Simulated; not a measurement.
Relaxation of CH₈BOP (12 atoms, charge 0, multiplicity 1), to a largest force component of 0.03 eV/Å in at most 50 steps.

Level of theory: RKS revPBE-D4/6-31G* in the program.

```xyz
12
Properties=species:S:1:pos:R:3
B 0.063 -0.202 0.043
O 0.075 -0.675 1.354
H -0.830 -0.650 1.724
C 1.413 -0.229 -0.767
H 1.442 -1.169 -1.356
H 1.492 0.593 -1.499
H 2.307 -0.229 -0.118
H -0.992 0.154 -0.443
P -0.237 2.713 1.115
H 0.666 3.542 1.875
H 0.697 2.564 0.038
H 0.192 1.507 1.743
```

Q: Where does it end, and by what steps?

A: It did not converge within its limit. The force dipped under the threshold on the way, but the program's further checks kept it going. After 49 steps the energy has fallen by 0.277 eV; H12 moved furthest, 2.40 Å.

| step | energy less start (eV) | largest force component (eV/Å) | accepted |
| --- | --- | --- | --- |
| 0 | 0.0000 | 0.543 | yes |
| 2 | -0.1030 | 0.809 | no |
| 4 | -0.1475 | 0.370 | yes |
| 6 | -0.1645 | 0.111 | yes |
| 8 | -0.1779 | 0.309 | yes |
| 10 | -0.2008 | 0.342 | yes |
| 12 | -0.2162 | 0.235 | yes |
| 14 | -0.2211 | 0.023 | yes |
| 16 | -0.2250 | 0.278 | yes |
| 18 | -0.2286 | 0.076 | yes |
| 20 | -0.2315 | 0.171 | yes |
| 22 | -0.2266 | 0.225 | no |
| 24 | -0.2409 | 0.071 | yes |
| 26 | -0.2459 | 0.122 | yes |
| 28 | -0.2489 | 0.244 | no |
| 30 | -0.2560 | 0.098 | yes |
| 32 | -0.2597 | 0.130 | yes |
| 34 | -0.2633 | 0.169 | yes |
| 36 | -0.2674 | 0.076 | yes |
| 38 | -0.2691 | 0.181 | yes |
| 40 | -0.2713 | 0.231 | yes |
| 42 | -0.2729 | 0.117 | yes |
| 44 | -0.2747 | 0.105 | yes |
| 46 | -0.2756 | 0.028 | yes |
| 48 | -0.2763 | 0.066 | yes |
| 49 | -0.2767 | 0.080 | yes |

```xyz
12
Properties=species:S:1:pos:R:3
B 0.674 -0.227 -0.364
O 0.790 -0.291 0.998
H 0.369 0.496 1.418
C 1.288 -1.383 -1.249
H 0.496 -1.865 -1.857
H 2.012 -0.971 -1.980
H 1.795 -2.165 -0.656
H 0.097 0.726 -0.870
P -0.253 2.829 2.016
H -1.401 3.436 2.632
H -0.270 3.703 0.880
H 0.691 3.631 2.741
```

Time of the run: 51 s on 1 thread of AMD EPYC 9R45 96-Core Processor (Zen 5), with other jobs on the host, peak memory 0.17 GiB.
